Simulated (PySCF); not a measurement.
In(H)2(F)(NH3) (FH₅InN), SMILES N.[InH2][F] (of its parts, which are bonded in the computed structure), neutral, multiplicity 1.

Geometry: B3LYP-D3(BJ)/def2-SVP. The def2 effective core potentials stand for the cores of In; spin–orbit coupling is left out.

Calculation: PySCF 2.14.0 with TDA-CAM-B3LYP/def2-SVPD.

Vertical excitations. Gas-phase values at a fixed geometry. State labels are in the subgroup Cs.

Computed excitation energies, oscillator strengths and character:
```tsv
state	symmetry	energy (eV)	λ (nm)	f	main pairs
S1	A"	6.45	192	0.008	HOMO→LUMO 69 %, HOMO→LUMO+1 29 %
S2	A"	7.19	172	0.011	HOMO→LUMO+1 47 %, HOMO→LUMO 20 %, HOMO→LUMO+3 20 %
S3	A"	7.64	162	0.208	HOMO→LUMO+2 72 %, HOMO→LUMO+1 12 %
S4	A'	7.75	160	0.179	HOMO−1→LUMO 73 %
S5	A'	7.98	155	0.111	HOMO−2→LUMO+1 46 %, HOMO−2→LUMO 22 %, HOMO−1→LUMO+1 9 %, HOMO−1→LUMO 8 %
S6	A'	8.05	154	0.104	HOMO−2→LUMO 45 %, HOMO−1→LUMO+1 36 %
S7	A"	8.11	153	0.170	HOMO−3→LUMO+1 32 %, HOMO→LUMO+3 30 %, HOMO−3→LUMO 25 %
S8	A"	8.28	150	0.332	HOMO→LUMO+3 36 %, HOMO−3→LUMO 29 %, HOMO→LUMO+2 13 %, HOMO−3→LUMO+1 7 %
S9	A'	8.46	147	0.038	HOMO−4→LUMO 51 %, HOMO−1→LUMO+1 10 %, HOMO−1→LUMO+3 9 %, HOMO−1→LUMO 8 %
S10	A"	8.63	144	0.000	HOMO−3→LUMO 33 %, HOMO−3→LUMO+1 32 %, HOMO−3→LUMO+2 13 %
T1	A"	5.92	209	0	HOMO→LUMO 35 %, HOMO→LUMO+1 30 %, HOMO→LUMO+2 15 %, HOMO→LUMO+3 14 %
T2	A"	6.23	199	0	HOMO→LUMO+2 31 %, HOMO→LUMO 27 %, HOMO→LUMO+3 21 %, HOMO→LUMO+9 6 %
T3	A"	6.88	180	0	HOMO→LUMO+3 34 %, HOMO→LUMO+1 31 %, HOMO→LUMO 14 %, HOMO→LUMO+2 10 %
T4	A'	7.02	177	0	HOMO−1→LUMO 63 %, HOMO−1→LUMO+1 20 %
```
Triplets are in the Tamm–Dancoff approximation.
